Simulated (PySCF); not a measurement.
# Finite-field polarisability of C²⁺ (carbon, charge +2)

[He] 2s2, closed-shell 1S. Calculation: PySCF 2.14, in aug-cc-pVDZ-DK; scalar relativity by spin-free X2C-1e. Frozen: 1s2. Energy changes in a uniform field (μhartree):

```json
{"axis": "x", "F (au)": "0.0066", "HF": "-98.900", "MP2": "-92.421", "CCSD": "-82.513", "CCSD(T)": "-82.513"}
{"axis": "x", "F (au)": "0.0132", "HF": "-395.601", "MP2": "-369.700", "CCSD": "-330.093", "CCSD(T)": "-330.093"}
```

(1) Derive α along x at CCSD(T) from the two fields.

(2) And the mean polarisability at each level?

A double-zeta set is small for polarisabilities.

Results:

(1) With ΔE = −αF²/2 − γF⁴/24, α = −(16 ΔE(F) − ΔE(2F))/(6F²) = 3.788 bohr³.

(2) HF 4.541, MP2 4.243, CCSD 3.788, CCSD(T) 3.788 bohr³.
